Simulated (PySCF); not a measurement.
**Structure elucidation problem**

Molecular formula: C$_{8}$H$_{4}$F$_{2}$O$_{2}$. Simulated spectra:

¹H NMR (300 MHz, computed): δ 8.67 (m, 4H).

¹³C{¹H} NMR (computed): δ 164.8 (C), 139.5 (CH), 135.8 (C).

- PBE0/pcSseg-1 with gauge-including orbitals
- GFN2-xTB geometry
- code: PySCF 2.14
- one averaged value for each set of equivalent atoms, no solvent, relativity neglected, one computed conformer

Referencing at the same level of theory: TMS for ¹H (31.72 ppm), ¹³C (186.93 ppm).

Which candidate is it?
A. O=C(F)c1ccccc1C(=O)F
B. O=C(F)c1ccc(C(=O)F)cc1
C. O=C(F)c1cccc(C(=O)F)c1

Answers

B. 

Rings plus π bonds: 6 (1 ring in the answer). 3 carbon signals for 8 carbons: some carbons are equivalent by symmetry or fast rotation. Carbon types of the structure: 4 × C, 4 × CH, which accounts for all hydrogens. δC 164.8: carbonyl carbon. δC 139.5: aromatic CH; the aromatic region. δC 135.8: substituted aromatic carbon. δH 8.67: hydrogen on an aromatic CH; ring current plus the deshielding of an ortho carbonyl group.

The others: O=C(F)c1cccc(C(=O)F)c1 would give 5 carbon signals, not 3; O=C(F)c1ccccc1C(=O)F would give 4 carbon signals, not 3.

Splittings by ¹⁹F in the carbon and heteronuclear signals aren't shown, as no couplings were computed. Shifts are as computed. Against solution values, carbons near 30 ppm lie about +3 ppm off and those near 130 ppm about +5 ppm. Of 1211 compounds with measured shifts, 218 miss one by over three times the rms of a fit or turn the order of signals round; such compounds aren't used in these exercises.

Cost: 3 timed runs behind this (PBE0/pcSseg-1 NMR shielding; inputs of 16 atoms) needed 39 s to 3.2 min of wall time each, on one thread of Arm Neoverse V2 (where recorded). Some hosts were shared with other jobs, which can slow a run.
